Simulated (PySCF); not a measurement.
# TDDFT excited states: C4H3F5

Species: 3,3,4,4,4-pentafluorobut-1-ene, C4H3F5.
SMILES with atom numbers: `[CH2:1]=[CH:2][C:3]([F:4])([F:5])[C:6]([F:7])([F:8])[F:9]` (hydrogens: H10, H11 on C1; H12 on C2)

Method: TDDFT wB97X-D/def2-SVPD, vertical, gas phase, core orbitals frozen in the response (PySCF). Isolated species at its GFN2-xTB geometry (one conformer only). Torsions of this conformer, `[CH2:1]=[CH:2][C:3]([F:4])([F:5])[C:6]([F:7])([F:8])[F:9]`: C1–C2–C3–F4 142°, C2–C3–C6–F7 -58°.

| state | E (eV) | E (hartree) | f | \|μ\| (D) | main configurations (H = HOMO, L = LUMO) |
| --- | --- | --- | --- | --- | --- |
| S1 | 7.68 | 0.2823 | 0.389 | 3.65 | H→L (94%) |
| S2 | 7.91 | 0.2908 | 0.0089 | 0.54 | H-1→L (84%), H-2→L (11%) |
| S3 | 8.58 | 0.3152 | 0.062 | 1.38 | H→L+1 (84%), H→L+3 (10%) |
| S4 | 9.12 | 0.3350 | 0.0019 | 0.23 | H-2→L (67%), H-5→L (12%) |
| S5 | 9.48 | 0.3485 | 0.0027 | 0.28 | H→L+3 (42%), H→L+2 (42%) |
| S6 | 9.73 | 0.3576 | 0.030 | 0.90 | H→L+5 (46%), H→L+4 (20%), H→L+2 (16%) |
| S7 | 9.93 | 0.3651 | 0.0026 | 0.26 | H-5→L (34%), H-3→L (26%), H-9→L (19%) |
| S8 | 10.18 | 0.3739 | 0.0036 | 0.31 | H-1→L+1 (43%), H-1→L+5 (19%) |

Triplets, Tamm–Dancoff:

| state | E (eV) | λ (nm) | main configurations (H = HOMO, L = LUMO) |
| --- | --- | --- | --- |
| T1 | 4.56 | 272.0 | H→L (95%) |
| T2 | 7.45 | 166.4 | H-1→L (83%), H-2→L (14%) |
| T3 | 8.50 | 145.9 | H→L+1 (78%), H→L+3 (10%) |

The lowest singlet lies at 7.68 eV (161 nm, vacuum ultraviolet) and is strong; its leading configuration is HOMO→LUMO (94%). The lowest level is also the most intense of those listed (f = 0.389). Löwdin shares by element: HOMO carbon 83% or more (atoms not listed hold the other 17%); LUMO carbon 75% or more, hydrogen 6% or more (atoms not listed hold the other 20%). The oscillator strengths of these states sum to 0.501; summed over the whole spectrum of an exact calculation they would give the number of electrons, 72 (Thomas–Reiche–Kuhn). Orbital energies (eV): HOMO-3 -14.15, HOMO-2 -13.67, HOMO-1 -12.28, HOMO -10.85, LUMO 0.77, LUMO+1 2.29, LUMO+2 2.87. The listed states span 2.49 eV, and the widest gap between neighbours is 0.66 eV (S2 to S3). Only the lowest 8 singlets were computed, as vertical energies without vibronic structure.

On one thread of an Arm Neoverse V2, no GPU, shared host, this took 55 s of wall time.
